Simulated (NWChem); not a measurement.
```json
[
 {"": "A", "SMILES": "B(C#C)(C#C)Cl", "formula": "C4H2BCl", "geometry optimised at": "PBE-D3(BJ)/def2-SVP"},
 {"": "B", "SMILES": "B(S)(F)S", "formula": "BH2S2F", "geometry optimised at": "PBE0/def2-SVP"},
 {"": "C", "SMILES": "B(S)(O)O", "formula": "BH3SO2", "geometry optimised at": "PBE0/def2-SVP"},
 {"": "D", "SMILES": "[I][Pb][OH]", "formula": "PbHOI, singlet", "geometry optimised at": "PBE0/def2-SVP"}
]
```

Task: Rank by dipole moment, lowest first, as NWChem gives it at PBE/def2-SVP; def2 core potentials past Kr. Flexible species stand in one conformer each, which need not be the lowest.

Result: A (1.50 D), B (2.28 D), C (3.60 D), D (4.68 D)
